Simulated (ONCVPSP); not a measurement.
## curium (Cm), ONCV: configuration errors across variants

```
Element                 : curium (Cm)
Generator               : ONCVPSP 4.0.1
Type                    : optimised norm-conserving Vanderbilt (ONCV)
Functional              : LDA (Perdew-Wang 92)
Relativity              : scalar-relativistic
Frozen core             : [Xe] 4f14 5d10
Valence charge          : 18
Reference configuration : 5f7 6s2 6p6 6d1 7s2
Partial waves           : 6s+7s: rc 2.30 bohr, ncon 3, nbas 7, qcut 4.9 1/bohr, 2 projectors; 6p: rc 2.20 bohr, ncon 3, nbas 7, qcut 7.4 1/bohr, 2 projectors, debl 2.3 Ha; 6d: rc 3.05 bohr, ncon 4, nbas 9, qcut 5.3 1/bohr, 2 projectors, debl 0.9 Ha; 5f: rc 1.75 bohr, ncon 3, nbas 7, qcut 10.7 1/bohr, 2 projectors, debl 3.4 Ha
Local potential         : polynomial inside 1.10 bohr (lpopt 5, dvloc0 0 Ha)
Core correction         : none
```

All-electron excitation energies from the reference (eV): (1) 5f7 6s2 6p6 6d1 7s1 7.379; (2) 5f7 6s2 6p6 6d1 7s0 20.519; (3) 5f7 6s2 6p6 6d2 7s0 9.574.

2 further variants failed, have other tests or too few solved ones, and are left out.

A true bound ghost makes a file unfit for plane-wave use even where its test errors are small: the radial tests pick states by their node count and pass the ghost by.

Errors AE − PS in meV (a dash: test not solved or not reliable):

```tsv
change	(1)	(2)	(3)	bound ghosts	GHOST(+) flags above zero
base	-4.8	-14	-21	s, p	d
f: debl 1.75	-4.8	-14	-21	s, p	d
d: nproj 3	-4.8	-14	-21	s, p	d
d: qcut 5	-4.8	-14	-21	s, p	d
```

(1) Give the same row for: local potential polynomial inside 1.50 bohr (lpopt 5, dvloc0 4 Ha).

Results:

(1) -4.7, -14, -20; bound ghosts: none; GHOST(+) flags above zero: s.

Time and hardware: 5 timed runs behind this took 5.7 to 6.2 s of wall time each (median 5.8 s), on one thread (processor not recorded).
